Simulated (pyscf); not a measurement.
**`[BH2][O][AlH2]`, singlet**

Gas-phase minimum from PySCF at ωB97X-D3(BJ)/def2-SVP, one conformer. 

```
O
B 1 1.3411
H 2 1.2166 1 119.50
H 2 1.2167 3 120.89 1 179.98
Al 1 1.7077 3 151.82 2 179.11
H 5 1.5757 1 117.17 3 89.83
H 5 1.5757 6 125.59 1 179.97
```

Properties at ωB97X-D3(BJ)/def2-SVP:

- Harmonic wavenumbers, unscaled: 112, 133, 212, 575, 638, 680, 809, 1013, 1075, 1249, 1466, 2002, 2008, 2531, 2616 cm⁻¹
- Zero-point energy: 24.5 kcal/mol
- Rotational symmetry number: 2
- Entropy of this conformer at 298 K and 1 atm, rigid rotor and harmonic oscillator, modes under 100 cm⁻¹ raised to 100: 289.1 J/(mol K)
- Dipole moment: 1.26 D

Single-point totals, which compare only within one level (frozen core for MP2 and CC):

```csv
level,total energy (hartree)
ωB97X-D3(BJ)/def2-TZVP,-345.08325
PBE/def2-TZVP,-344.74704
r²SCAN/def2-TZVP,-344.93501
B3LYP-D3(BJ)/def2-TZVP,-345.06524
PBE0-D3(BJ)/def2-TZVP,-344.78366
M06-2X/def2-TZVP,-344.96013
ωB97M-D3(BJ)/def2-TZVP,-345.08908
HF/def2-TZVPP,-343.92475
MP2/def2-TZVPP,-344.34306
CCSD/def2-TZVPP,-344.37209
CCSD(T)/def2-TZVPP,-344.38639
```

Soft torsions are taken as harmonic, which can shift the entropy by several J/(mol K). The CCSD(T) − MP2 part came from the unnamed code, without density fitting, on the same reference.
